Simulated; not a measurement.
Geometry (Å), basis def2-TZVP:
```xyz
3

As    -0.26723    -0.41072     0.64009
F      1.20365    -0.52767    -0.30750
F     -0.86875     0.92678    -0.32238
```

Output of a run of the program:

```
WARN dft: RAYON_NUM_THREADS=1 ignored (pool sized by the plan → 1); use --threads N
Functional definition: B3LYP
integrals: 0.03 GiB planned
728 factors; their error is unknown
mean field: 0.47 GiB planned
mean field evaluation 1: about -66275.3256 eV, gradient 3.6e1 eV
mean field evaluation 2: about -66258.9836 eV, gradient 8.2e1 eV
mean field evaluation 4: about -66279.0336 eV, gradient 1.1e0 eV
mean field evaluation 8: about -66279.0331 eV, gradient 8.2e-2 eV
mean field evaluation 16: about -66279.2514 eV, gradient 4.3e-5 eV
mean field -66279.25138248 eV, -2435.7175626161 hartree, gradient 4.3e-5 eV, S^2 0.753067; 0 other end points of the search recorded, 0 dependent functions left out
the calculation of the forces begins
reference -66279.25153818 eV, -2435.7175683379 hartree; 26, 25 occupied and 84, 85 virtual orbitals, 728 factors
relax step   1: F+E_penalty+E_count = -66279.30689621 eV  Δ(F+E_penalty+E_count) = +0.000e0 eV  max|allowed force component| = 5.824e-1 eV/Å  Δτ_max = 0.0000 Å  (30 SCF iters, accepted)
these checks for a lower state are left out or cut short: starts, cluster_reference, orbital_swaps, neighbouring_geometries, increment
integrals: 0.03 GiB planned
728 factors; their error is unknown
mean field: 0.47 GiB planned
mean field -66279.27137498 eV, -2435.7182973268 hartree, gradient 2.1e-5 eV, S^2 0.753122; 0 other end points of the search recorded, 0 dependent functions left out
the calculation of the forces begins
reference -66279.27153010 eV, -2435.7183030273 hartree; 26, 25 occupied and 84, 85 virtual orbitals, 728 factors
relax step   2: F+E_penalty+E_count = -66279.32666324 eV  Δ(F+E_penalty+E_count) = -1.977e-2 eV  max|allowed force component| = 1.560e-1 eV/Å  Δτ_max = 0.0436 Å  (32 SCF iters, accepted)
these checks for a lower state are left out or cut short: starts, cluster_reference, orbital_swaps, neighbouring_geometries, increment
integrals: 0.03 GiB planned
728 factors; their error is unknown
mean field: 0.47 GiB planned
mean field evaluation 32: about -66279.2720 eV, gradient 1.1e-5 eV
mean field -66279.27202066 eV, -2435.7183210550 hartree, gradient 1.1e-5 eV, S^2 0.753131; 0 other end points of the search recorded, 0 dependent functions left out
the calculation of the forces begins
reference -66279.27217579 eV, -2435.7183267560 hartree; 26, 25 occupied and 84, 85 virtual orbitals, 728 factors
relax step   3: F+E_penalty+E_count = -66279.32731571 eV  Δ(F+E_penalty+E_count) = -6.525e-4 eV  max|allowed force component| = 4.381e-2 eV/Å  Δτ_max = 0.0031 Å  (34 SCF iters, accepted)
these checks for a lower state are left out or cut short: starts, cluster_reference, orbital_swaps, neighbouring_geometries, increment
integrals: 0.03 GiB planned
728 factors; their error is unknown
mean field: 0.47 GiB planned
mean field -66279.27208641 eV, -2435.7183234714 hartree, gradient 1.1e-5 eV, S^2 0.753133; 0 other end points of the search recorded, 0 dependent functions left out
the calculation of the forces begins
reference -66279.27224157 eV, -2435.7183291735 hartree; 26, 25 occupied and 84, 85 virtual orbitals, 728 factors
relax step   4: F+E_penalty+E_count = -66279.32739448 eV  Δ(F+E_penalty+E_count) = -7.877e-5 eV  max|allowed force component| = 1.859e-4 eV/Å  Δτ_max = 0.0019 Å  (35 SCF iters, accepted)
integrals: 0.03 GiB planned
728 factors; their error is unknown
mean field: 0.47 GiB planned
mean field evaluation 64: about -66279.2721 eV, gradient 1.9e-5 eV
mean field -66279.27208641 eV, -2435.7183234714 hartree, gradient 1.1e-5 eV, S^2 0.753133; 1 other end points of the search recorded, 0 dependent functions left out
the calculation of the forces begins
reference -66279.27224157 eV, -2435.7183291735 hartree; 26, 25 occupied and 84, 85 virtual orbitals, 728 factors
Total energy: -66279.32754965 eV, -2435.7203617077 hartree
Atom 0 at    -0.254234    -0.392136     0.611176 Å, force    -0.000054    -0.000052     0.000093 eV/Å
Atom 1 at     1.228226    -0.558711    -0.292894 Å, force     0.000186    -0.000081    -0.000050 eV/Å
Atom 2 at    -0.906329     0.939227    -0.308077 Å, force    -0.000132     0.000133    -0.000043 eV/Å
Dipole moment:    -0.173698    -0.243655     0.381409 e Å
```

Problem. Write an input that produces this run.

Solution. Several could match; the one computed here: 
Input:
```yaml
crystal:
  periodic: [false, false, false]
  atoms:
    - {symbol: As, position_ang: [-0.26723093, -0.41072435, 0.64008911]}
    - {symbol: F, position_ang: [1.20364810, -0.52767495, -0.30750207]}
    - {symbol: F, position_ang: [-0.86875311, 0.92677982, -0.32238201]}
basis:
  gaussian:
    orbitals: def2-TZVP
hamiltonian:
  xc: b3lyp
  dispersion: d3bj
magnetization: {spin_polarized: true, initial_magnetization: 1}
relax: {f_tol: 0.002, max_steps: 150}
```
